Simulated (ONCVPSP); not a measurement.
**Cutoff test, cobalt (Co), ONCV**

* Element: Co (Z = 27)
* Generator: ONCVPSP 4.0.1
* Type: optimised norm-conserving Vanderbilt (ONCV)
* Functional: LDA (Perdew-Wang 92)
* Relativity: scalar-relativistic
* Frozen core: [Ne]
* Valence charge: 17
* Reference configuration: 3s2 3p6 3d7 4s1.75 4p0.25
* Partial waves: 3s+4s: rc 1.10 bohr, ncon 4, nbas 7, qcut 13.7 1/bohr, 2 projectors; 3p+4p: rc 1.55 bohr, ncon 4, nbas 8, qcut 8.4 1/bohr, 2 projectors; 3d: rc 0.95 bohr, ncon 4, nbas 9, qcut 16 1/bohr, 3 projectors, debl 2.2 Ha
* Local potential: polynomial inside 0.75 bohr (lpopt 5, dvloc0 3 Ha)
* Core correction: Teter function, fcfact 2.75, rcfact 1.05

Task: For each optimised wave give the share of its norm inside rc, the residual kinetic energy above qcut (Ha) and the cutoffs (Ha) for errors of 10, 1, 0.1 and 0.01 mHa per electron.

Result:

```json
{"wave": "3s", "norm inside rc": "0.870", "residual KE": "1.3e-07", "10 mHa": "44.0", "1 mHa": "56.9", "0.1 mHa": "67.7", "0.01 mHa": "76.9"}
{"wave": "4s", "norm inside rc": "0.030", "residual KE": "1.0e-08", "10 mHa": "29.6", "1 mHa": "46.2", "0.1 mHa": "59.6", "0.01 mHa": "70.6"}
{"wave": "3p", "norm inside rc": "0.967", "residual KE": "1.5e-05", "10 mHa": "23.1", "1 mHa": "28.1", "0.1 mHa": "32.2", "0.01 mHa": "41.1"}
{"wave": "4p", "norm inside rc": "0.025", "residual KE": "2.5e-06", "10 mHa": "15.1", "1 mHa": "22.3", "0.1 mHa": "28.2", "0.01 mHa": "32.9"}
{"wave": "3d", "norm inside rc": "0.526", "residual KE": "4.1e-06", "10 mHa": "82.0", "1 mHa": "98.9", "0.1 mHa": "112.3", "0.01 mHa": "123.1"}
{"wave": "d projector 2", "norm inside rc": "0.136", "residual KE": "5.1e-06", "10 mHa": "79.6", "1 mHa": "98.6", "0.1 mHa": "113.6", "0.01 mHa": "124.7"}
{"wave": "d projector 3", "norm inside rc": "0.064", "residual KE": "1.0e-05", "10 mHa": "80.6", "1 mHa": "100.7", "0.1 mHa": "116.2", "0.01 mHa": "128.1"}
```

The occupied waves need 99 Ha and 112 Ha for 1 and 0.1 mHa. 2 of 4 tests not solved or not reliable.

The ONCVPSP run behind this needed 5.6 s of wall time on one thread (processor not recorded).
